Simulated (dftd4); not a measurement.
H$_{2}$Al$_{2}$Br$_{4}$, singlet, at a GFN2-xTB geometry (such geometries of metal compounds can be far from the true shape).

The dftd4 input:
```
$ dftd4 mol.xyz --func pbe --charge 0 --json dftd4.json --noedisp --property

# file mol.xyz
8

Al     1.33883180    -0.00324852     0.00512082
Al    -1.33883180     0.00324852    -0.00512082
H      0.00289370     1.18758897    -0.00317581
Br     2.18407059     0.00019421     2.06268283
Br     2.19975858    -0.01083108    -2.04591538
H     -0.00289370    -1.18758897     0.00317581
Br    -2.19975858     0.01083108     2.04591538
Br    -2.18407059    -0.00019421    -2.06268283
```

What does this run give for the partial charges in atom order, dispersion energy?


```json
{
  "partial_charges_in_atom_order": "Al1 0.28, Al2 0.28, H3 0.06, Br4 -0.17, Br5 -0.17, H6 0.06, Br7 -0.17, Br8 -0.17",
  "dispersion_energy": "-8.41 kcal/mol"
}
```
